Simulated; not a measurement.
Results of a calculation; reference values are marked as such.
Initial-state core-level shifts of the protactinium ion Pa2+ when its valence configuration changes from [Rn] 5f2 6d1. Level of theory: scalar-relativistic Kohn-Sham, r2SCAN, spin-polarised, spherical densities, finite nucleus; open shells are filled with parallel spins first (spin-orbit coupling, left out, can overturn this in heavy ions); meta-GGA in the generalised Kohn-Sham scheme; Fermi nuclear charge, rms radius 5.6995 fm (a radial shooting solver on a logarithmic mesh with Libxc functionals). Shifts are changes of the shell-averaged eigenvalues in eV (positive: less bound); the change of the density at the nucleus, which sets a Mossbauer isomer shift, is in e/bohr^3, on a base of 6.295e+06.

valence           1s       2p       3p      6p  density at nucleus
5f1 6d1 7p1   -7.590   -7.871   -8.213  -5.036               +99.3
5f2.5 6d0.5   +2.089   +2.187   +2.346  +1.112               -35.5
6d1 7s2      -13.381  -14.014  -14.751  -7.916              +711.0
5f1 6d1 7s1   -6.288   -6.581   -6.919  -3.824              +332.8
5f1 6d2       -4.466   -4.685   -5.045  -2.251               +77.8
5f3           +4.073   +4.261   +4.567  +2.204               -68.7
6d1 7s1 7p1  -14.498  -15.128  -15.874  -8.933              +461.6
5f2 7p1       -2.898   -2.949   -2.918  -2.663               +17.7
5f2 7s1       -1.619   -1.681   -1.654  -1.457              +224.7

Timing: 10 timed runs behind this needed 0.39 to 0.45 s of wall time each (median 0.4 s), on one thread (processor not recorded).
